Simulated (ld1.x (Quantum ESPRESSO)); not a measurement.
## Np, RRKJ: configuration errors across variants

ld1.x (Quantum ESPRESSO) 7.5 input, shortened:

```
&input
   title='Np', zed=93., rel=1, dft='PZ', iswitch=3,
   config='[Rn] 5f4 6d0 7s0 7p0'
 /
 &inputp
   pseudotype=2, tm=.false., lloc=0,
   nlcc=.true.
 /
4
6P  2  1   6.00   0.00  2.10  2.10  0.0
6D  3  2   0.00   0.00  3.60  3.60  0.0
5F  4  3   4.00   0.00  1.15  1.15  0.0
6S  1  0   2.00   0.00  2.35  2.35  0.0
 &test
   configts(1)='5f4 6s2 6p6 6d0 7s0 7p0'
 /
```

All-electron excitation energies from the reference (eV): (1) 5f4 6s2 6p6 6d1 7s1 7p0 -31.132; (2) 5f4 6s2 6p6 6d1 7s0 7p0 -18.575; (3) 5f3 6s2 6p6 6d2 7s1 7p0 -27.429; (4) 5f5 6s2 6p6 6d1 7s0 7p0 -30.563; (5) 5f4 6s2 6p6 6d2 7s1 7p0 -36.044; (6) 5f5 6s2 6p6 6d0 7s2 7p0 -39.137; (7) 5f4 6s2 6p6 6d0 7s0 7p0 spin -2.009.

Spin tests fill each open shell by Hund’s rule, majority spin first.

The default core radius of the base comes out at 1.08 bohr.

Tests that are not counted but printed errors over 1 eV. “base”: 5f4 6s2 6p6 6d1 7s2 7p0 (solver errors, printed error -1417 eV); 5f4 6s2 6p6 6d1 7s2 7p0 (spin-polarised) (solver errors, printed error -1566 eV). “wave 5f (bound): rc 1.15 bohr becomes 5f (bound): rc 1.62 bohr”: 5f4 6s2 6p6 6d1 7s2 7p0 (spin-polarised) (pseudo-atom not self-consistent, printed error -1598 eV); 5f4 6s2 6p6 6d2 7s1 7p0 (solver errors, printed error -1483 eV); 1 more. “core correction a·sin(br)/r model core inside 0.74 bohr”: 5f4 6s2 6p6 6d1 7s2 7p0 (pseudo-atom not self-consistent, printed error -1448 eV); 5f4 6s2 6p6 6d1 7s2 7p0 (spin-polarised) (solver errors, printed error -1390 eV). “wave 6s (bound): rc 2.35 bohr becomes 6s (bound): rc 3.32 bohr”: all (the test run did not reproduce the reference configuration, from which every error is measured). “wave 6d (bound): rc 3.60 bohr becomes 6d (bound): rc 3.10 bohr”: 5f4 6s2 6p6 6d1 7s2 7p0 (solver errors, printed error -1622 eV); 5f4 6s2 6p6 6d1 7s2 7p0 (spin-polarised) (pseudo-atom not self-consistent, printed error -1471 eV).

6 further variants failed, have other tests or too few solved ones, and are left out.

A true bound ghost makes a file unfit for plane-wave use even where its test errors are small: the radial tests pick states by their node count and pass the ghost by. Where a test does run into it, the solver fails or the error is huge.

Errors AE − PS in meV (a dash: test not solved or not reliable):

| change | (1) | (2) | (3) | (4) | (5) | (6) | (7) | bound ghosts |
| --- | --- | --- | --- | --- | --- | --- | --- | --- |
| base | +2092 | +19 | +2645 | +66 | +1636 | +2458 | +237 | none |
| wave 5f (bound): rc 1.15 bohr becomes 5f (bound): rc 1.62 bohr | +2088 | +20 | +2675 | +75 | – | +2468 | +336 | none |
| core correction a·sin(br)/r model core inside 0.74 bohr | +2091 | +19 | +2641 | +66 | +1635 | +2455 | +56 | none |
| wave 6s (bound): rc 2.35 bohr becomes 6s (bound): rc 3.32 bohr | – | – | – | – | – | – | – | s (extra level of the local part) |
| wave 6d (bound): rc 3.60 bohr becomes 6d (bound): rc 3.10 bohr | +2078 | +8.0 | +2634 | +47 | +1612 | +2458 | +237 | none |

(1) Give the same row for: core correction a·sin(br)/r model core inside 0.48 bohr.

Results:

(1) +2091, +19, +2641, +66, +1635, +2454, +51; bound ghosts: none. Not counted: 5f4 6s2 6p6 6d1 7s2 7p0 (solver errors, printed error -1456 eV); 5f4 6s2 6p6 6d1 7s2 7p0 (spin-polarised) (solver errors, printed error -1430 eV).

Run times: 6 timed runs behind this took 6 to 9.3 s of wall time each (median 7.2 s), on one thread (processor not recorded).
